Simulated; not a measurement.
An input meant for B6N6H18⁻, a cluster cut from wurtzite BN (hydrogen-capped) (charge -1, doublet; scaled by 0.96).

```yaml
crystal:
  periodic: [true, true, true]
  atoms:
    - {symbol: N, position_ang: [-0.002672, -1.405680, -1.277472]}
    - {symbol: B, position_ang: [-1.275288, -0.736134, -0.772581]}
    - {symbol: B, position_ang: [0.002224, -1.450341, 1.274555]}
    - {symbol: N, position_ang: [-1.207251, -0.696626, 0.720349]}
    - {symbol: N, position_ang: [-1.218308, 0.700551, -1.277938]}
    - {symbol: B, position_ang: [-1.255028, 0.727906, 1.273959]}
    - {symbol: B, position_ang: [1.272083, -0.736536, -0.777504]}
    - {symbol: N, position_ang: [1.209796, -0.697014, 0.715683]}
    - {symbol: N, position_ang: [1.213595, 0.700215, -1.282567]}
    - {symbol: B, position_ang: [-0.001298, 1.469681, -0.777929]}
    - {symbol: B, position_ang: [1.260131, 0.727476, 1.269118]}
    - {symbol: N, position_ang: [0.001587, 1.396338, 0.715222]}
    - {symbol: H, position_ang: [-0.002029, -2.300339, -0.857117]}
    - {symbol: H, position_ang: [-0.004562, -1.551842, -2.247020]}
    - {symbol: H, position_ang: [-2.221411, -1.282282, -1.202600]}
    - {symbol: H, position_ang: [0.001263, -2.574225, 0.869595]}
    - {symbol: H, position_ang: [0.004493, -1.441014, 2.442522]}
    - {symbol: H, position_ang: [-1.995135, -1.151269, 1.082790]}
    - {symbol: H, position_ang: [-1.345155, 0.771435, -2.247631]}
    - {symbol: H, position_ang: [-1.992868, 1.148998, -0.858430]}
    - {symbol: H, position_ang: [-2.228480, 1.289060, 0.868261]}
    - {symbol: H, position_ang: [-1.245850, 0.725559, 2.441920]}
    - {symbol: H, position_ang: [2.216395, -1.282936, -1.211167]}
    - {symbol: H, position_ang: [1.998918, -1.151911, 1.075095]}
    - {symbol: H, position_ang: [1.336947, 0.771176, -2.252703]}
    - {symbol: H, position_ang: [1.989798, 1.148409, -0.865810]}
    - {symbol: H, position_ang: [-0.001968, 2.560588, -1.211844]}
    - {symbol: H, position_ang: [1.255424, 0.725142, 2.437111]}
    - {symbol: H, position_ang: [2.232208, 1.288321, 0.859702]}
    - {symbol: H, position_ang: [0.002451, 2.307275, 1.074413]}
basis:
  gaussian: {orbitals: def2-SVP}
total_charge: -1
magnetization: {spin_polarized: true, initial_magnetization: 1}
hamiltonian: {xc: {name: SPW92}}
output: {forces: true}
```

```sh
$ dft run in.yaml --threads 2 --pin off --events-out ev --progress --plain --max-ram 32768MiB --backend cuda --devices 0, --max-vram 18GiB
```

Shortened log:

```
Error: YAML parse error: error: line 2 column 3: crystal: missing field `lattice` (a structure is typed as `lattice` and `atoms`, a molecule's as `atoms` in Å alone, or read from a run's directory, `checkpoint`)
 --> <input>:2:3
1 | crystal:
2 |   periodic: [true, true, true]
3 |   atoms:
4 |     - {symbol: N, position_ang: [-0.002672, -1.405680, -1.277472]}
```

Problem. What is wrong with this run?

Solution. The species is marked periodic without a cell. The input was rejected before any iteration.

The run behind this (30 atoms in its input) lasted 0.05 s of wall time on one NVIDIA H100 GPU, with 2 threads of AMD EPYC 7R13. The host and GPU were shared, so the time is rough. The program was a development build.
